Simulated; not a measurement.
A set of 12 reactions (hydrogen abstraction), with CCSD(T)/CBS values in kJ/mol:

| reaction | ΔE |
| --- | --- |
| `[CH3][GeH2][Cl]` + Cl• → `[CH2][GeH2][Cl]`• + HCl | 13.8 |
| `N[SiH](N)Cl` + H• → `[NH][SiH](N)Cl`• + H₂ | 50.2 |
| `[CH3][GeH2][Cl]` + `[CH3]`• → `[CH3][GeH][Cl]`• + CH₄ | -92.8 |
| `C[O][SnH2][NH2]` + F• → `C[O][SnH][NH2]`• + H–F | -267.0 |
| `[SiH3]OBCl` + Cl• → `[SiH3]O[B]Cl`• + HCl | 14.4 |
| `CC[SiH2]F` + `[CH3]`• → `[CH2]C[SiH2]F`• + CH₄ | -25.9 |
| `CC[SiH2]F` + Cl• → `[CH2]C[SiH2]F`• + HCl | -4.2 |
| `CC[SiH2]F` + `[OH]`• → `[CH2]C[SiH2]F`• + H₂O | -83.2 |
| `CS[SiH](F)Cl` + H• → `CS[Si](F)Cl`• + H₂ | -41.7 |
| `[Cl][GeH2][Cl]` + Cl• → `[Cl][GeH][Cl]`• + HCl | -77.9 |
| `N[SiH](Cl)Cl` + `[SiH3]`• → `[NH][SiH](Cl)Cl`• + SiH₄ | 100.6 |
| `N[SiH](N)Cl` + F• → `[NH][SiH](N)Cl`• + H–F | -85.2 |

Program: an electronic-structure code. Geometries: PBE0-D4/def2-TZVP. ΔE: electronic, gas phase. CCSD(T)/CBS is the MP2 limit (def2-TZVPP, def2-QZVPP) plus CCSD(T) − MP2 in def2-TZVPP, frozen cores. This one scheme is used for every species, atoms too. DFT in def2-TZVPP. B3LYP here is the variant with VWN-RPA as its local correlation; programs differ in this. Open shells (•) are unrestricted, without spin–orbit coupling. Spin–orbit coupling would lower the free atoms: a little for Cl, F. def2 core potentials past Kr. For Ge, Sn outer-core shells are correlated without core-valence functions, so the limit isn't a true one: a few kJ/mol of doubt a bond, and 10 to 20 or more in all where bonds break to atoms. Scalar relativity is left out up to krypton. Each species was taken in one conformer, which may not be the lowest.

Question: Give the mean, mean absolute and largest difference (level minus CCSD(T)/CBS, kJ/mol) for: B3LYP-D4, ωB97X-V, PBE, r2SCAN, PBE0, MP2/def2-TZVPP, SCS-MP2/def2-TZVPP, CCSD/def2-TZVPP, CCSD(T)/def2-TZVPP, HF/def2-QZVPP, MP2/def2-QZVPP, SCS-MP2/def2-QZVPP, MP2/CBS(def2), CCSD/CBS(def2). (An estimate is asked.)

Answer: The calculation gave: 
```
             level   mean  mean absolute  largest
          B3LYP-D4   -6.2            7.8    -19.2
           ωB97X-V    2.7            5.8     14.8
               PBE  -16.5           16.8    -38.0
            r2SCAN  -12.1           12.1    -20.7
              PBE0   -4.5            6.1    -16.1
    MP2/def2-TZVPP    2.9            8.4     27.6
SCS-MP2/def2-TZVPP    7.0            7.2     12.5
   CCSD/def2-TZVPP    6.2            9.0     21.8
CCSD(T)/def2-TZVPP    3.8            5.3     13.4
     HF/def2-QZVPP   27.7           38.9    113.2
    MP2/def2-QZVPP    0.5           10.2     30.3
SCS-MP2/def2-QZVPP    4.7            5.1     11.9
     MP2/CBS(def2)   -0.9           12.1     32.3
    CCSD/CBS(def2)    2.4            3.7      8.4
```

The largest T1 diagnostic in the set is 0.018, for `C[O][SnH][NH2]`• (customary mark 0.045).

CCSD(T)/CBS is a level of theory with its own doubt, and the functionals carry their triple-zeta basis error, so these figures describe this set and don't rank the functionals.

Wall times of runs on species here (2 to 11 atoms): PBE0-D4/def2-TZVPP single point (26 runs), 0.05 to 14 s each on 2 to 4 threads; B3LYP-D4/def2-TZVPP single point (26 runs), 0.1 to 13 s each on 2 to 4 threads; wB97X-V/def2-TZVPP single point (26 runs), 0.15 to 23 s each on 2 to 4 threads; CCSD(T)/def2-TZVPP single point (26 runs), 0.1 s to 7 min each on 2 to 4 threads, plus one NVIDIA H100 GPU for 6 of the runs; MP2/def2-QZVPP single point (14 runs), 6 to 42 s each on 2 to 4 threads, plus one NVIDIA H100 GPU for 2 of the runs; PBE0-D4/def2-TZVP vibrational analysis (25 runs), 0.15 s to 5.4 min each on 2 to 4 threads, plus one NVIDIA H100 GPU for one of the runs. They ran on various AMD EPYC and Arm Neoverse processors (where recorded). Some hosts and some GPUs were shared with other jobs. The program was a development build.
